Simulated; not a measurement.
The numbers below are computed, except where a source is named.
Hs20+, configuration [Hg] 5f(5/2: 5, 7/2: 2) 6p(1/2: 1, 3/2: 0) (not the ground configuration).

Level of theory: Dirac Kohn-Sham, PBE, spin-unpolarised, spherical densities, finite nucleus; Fermi nuclear charge, rms radius 5.97 fm (estimated from 0.836 A^(1/3) + 0.57 fm) (a radial shooting solver on a logarithmic mesh with Libxc functionals).

Energy parts (hartree):
part                        energy
total                  -42722.6235
kinetic                 58712.4884
electron-nucleus      -114733.6492
Hartree                 13932.3764
exchange-correlation     -633.8391

Orbitals (lengths in bohr, moments of r in powers of bohr; <r^-3> diverges for s and p1/2; r(90%) holds 90 % of the orbital's charge):
orbital  occ.  eigenvalue (hartree)  <r^-3>  r(90%)      <r^2>       <r^4>
1s1/2       2             -6391.779       -  0.0199  0.0001601   7.873e-08
2s1/2       2             -1289.123       -  0.0695   0.002289   9.693e-06
2p1/2       2             -1254.250       -  0.0589   0.001497   5.157e-06
2p3/2       4             -929.6916   64350  0.0759   0.002647  0.00001386
3s1/2       2             -353.9013       -   0.169    0.01503   0.0003468
3p1/2       2             -337.0479       -   0.161    0.01319   0.0002823
3p3/2       4             -259.2191   17190   0.192    0.01916   0.0005754
3d3/2       4             -232.7840    3105   0.170    0.01408   0.0003490
3d5/2       6             -218.8785    2133   0.178    0.01561   0.0004202
4s1/2       2             -110.5819       -   0.350    0.06766    0.006546
4p1/2       2             -102.4510       -   0.349    0.06590    0.006356
4p3/2       4             -80.53988    4966   0.406    0.09019     0.01175
4d3/2       4             -67.83707   872.5   0.404    0.08613     0.01127
4d5/2       6             -64.15517   579.1   0.419    0.09315     0.01312
4f5/2       6             -47.47868   155.9   0.403    0.08069     0.01101
4f7/2       8             -46.40832   142.2   0.410    0.08379     0.01181
5s1/2       2             -39.32720       -   0.679     0.2612     0.09420
5p1/2       2             -35.74744       -   0.696     0.2716      0.1032
5p3/2       4             -29.45154    1438   0.802     0.3624      0.1824
5d3/2       4             -24.13761   231.9   0.855     0.4035      0.2323
5d5/2       6             -23.17535   152.6   0.885     0.4326      0.2664
5f5/2       5             -16.79311   33.39    1.00     0.5339      0.4280
5f7/2       2             -16.56836   30.37    1.02     0.5499      0.4530
6s1/2       2             -17.85636       -    1.25     0.9076       1.103
6p1/2       1             -16.38920       -    1.31     0.9826       1.300
6p3/2       0             -14.43395   461.0    1.47      1.249       2.082

The highest occupied level is 6p1/2 at -445.97 eV. The density falls to 0.001 e/bohr^3 at r = 1.88 bohr. Summed over all electrons, <r^2> = 16.28 bohr^2, which gives a Langevin (diamagnetic) susceptibility term of -12.9 x 10^-6 cm^3/mol. The electron density at the nucleus is 2.461e+07 e/bohr^3.

Timing: the run behind this needed 0.2 s of wall time on one thread (processor not recorded).
